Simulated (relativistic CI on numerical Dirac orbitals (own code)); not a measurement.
Pa13+: sensitivity of the levels to the model

Base calculation: Dirac-Coulomb-Breit CI, KLI orbitals optimised for each configuration, QED by a radiative potential, unscaled Slater integrals.

Configuration list (outside the closed core [Kr] 4d10 4f14): 5s²5p⁶5d¹⁰, 5s²5p⁶5d⁹5f, 5s²5p⁶5d⁹6s, 5s²5p⁶5d⁹6p, 5s²5p⁶5d⁹5g, 5s²5p⁵5d¹⁰5f, 5s²5p⁶5d⁹6d, 5s²5p⁶5d⁹7s, 5s²5p⁵5d¹⁰5g, 5s²5p⁶5d⁹7p, 5s²5p⁵5d¹⁰6s, 5s²5p⁶5d⁹6f, 5s5p⁶5d¹⁰5f, 5s²5p⁶5d⁹7d, 5s²5p⁶5d⁹8s, 5s²5p⁵5d¹⁰6p, 5s²5p⁶5d⁹6g, 5s²5p⁶5d⁹8p, 5s5p⁶5d¹⁰5g. Double excitations out of closed p, d and f shells are left out; levels of such configurations are missing from the list, as are those of other unlisted configurations, and high levels can miss mixing partners.

Variants: (1) valence Slater integrals scaled by 0.9; (2) Breit term removed. Shifts of the energy above 5s²5p⁶5d¹⁰ ¹S0, in cm⁻¹, for the lowest level and the first level of each name with at least 55 % of one term (blank where a level changes its place among those of its configuration and J or its character, or is not in the variant):

```
           Level     Base    Δ(1)   Δ(2)
  5s²5p⁶5d¹⁰ ¹S0        0       0      0
 5s²5p⁶5d⁹6s ³D3   546024    +559   -853
 5s²5p⁶5d⁹6s ³D1   609887    +496   +325
5s²5p⁶5d⁹6p ³P°2   726159   +1401  -1822
5s²5p⁶5d⁹5f ³P°0   780132   +3884   +682
5s²5p⁶5d⁹5f ³P°1   786352   +3382   +675
5s²5p⁶5d⁹6p ³F°2   791298   +1050   -578
5s²5p⁶5d⁹5f ³P°2   802414   +2360  +1042
5s²5p⁶5d⁹5f ³H°5   806370   +1394   +884
5s²5p⁶5d⁹5f ³H°6   807477   +1988  +1259
5s²5p⁶5d⁹5f ³F°3   817257    +302   +863
5s²5p⁶5d⁹5f ³G°5   832287    -506  +1228
5s²5p⁶5d⁹5f ³D°1   842934    +442   +670
5s²5p⁶5d⁹6p ³F°4   844021    +109   -464
5s²5p⁶5d⁹6p ³D°3   855619    -987   -540
5s²5p⁶5d⁹5f ³H°4   867904   +1187  +1997
5s²5p⁶5d⁹5f ³F°2   878766    +415  +2048
5s²5p⁶5d⁹6p ³P°0   897305   +1359   +546
5s²5p⁶5d⁹5f ¹P°1  1048280  -19956  +1984
 5s²5p⁶5d⁹6d ³S1  1099642   +1984   -114
 5s²5p⁶5d⁹6d ¹P1  1125002    +847   +178
 5s²5p⁶5d⁹6d ³G5  1127871    +578   +215
```

At this charge transitions that keep the count of f electrons are usually good to a few per cent. Levels and lines within the n = 5 or 6 shells can be off by up to 10 % or somewhat more, and those that change n by about 2 %, since core polarisation is missing. Levels that differ in their count of f electrons can be misplaced by several ten thousand cm⁻¹, since the correlation energy of f electrons is missing or only estimated; rates across such gaps can be off by orders of magnitude.

Ionisation energy from one configuration of each of the two ions, the ground ones as tabulated or assumed: base 291.858 eV; Breit term removed 291.919 eV. The NIST ASD value (theoretical) is 292 ± 3 eV.

LS names give the leading component of a level, which can be under half, so a name can repeat, a term be missing and a line seem to break the LS rules.

Run times: 3 timed runs behind this took 1.7 to 2.1 s of wall time each, on one thread of Intel Xeon 6975P-C (Granite Rapids). The hosts were shared with other jobs.
